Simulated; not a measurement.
Input:

Input:
```yaml
crystal:
  periodic: [false, false, false]
  atoms:
    - {symbol: C, position_ang: [-1.75773085, -0.10134345, 0.05558461]}
    - {symbol: C, position_ang: [-0.74252211, -1.22251470, 0.05791304]}
    - {symbol: C, position_ang: [0.56677545, -0.84964834, 0.00782957]}
    - {symbol: C, position_ang: [1.06008694, 0.49517278, -0.04619186]}
    - {symbol: N, position_ang: [1.44093606, 1.59274886, -0.08962976]}
    - {symbol: H, position_ang: [-1.37583168, 0.93737169, 0.01383326]}
    - {symbol: H, position_ang: [-2.44356205, -0.23660060, -0.79067201]}
    - {symbol: H, position_ang: [-2.39151303, -0.18586039, 0.94776521]}
    - {symbol: H, position_ang: [1.36469773, -1.59415053, 0.00566966]}
basis:
  gaussian:
    orbitals: def2-TZVPD
hamiltonian:
  xc: {name: r2SCAN}
total_charge: -1
output: {forces: true}
```

Problem. What final total energy does it print?

Solution. -209.47801 Eh (r2SCAN/def2-TZVPD). The basis has 221 functions.
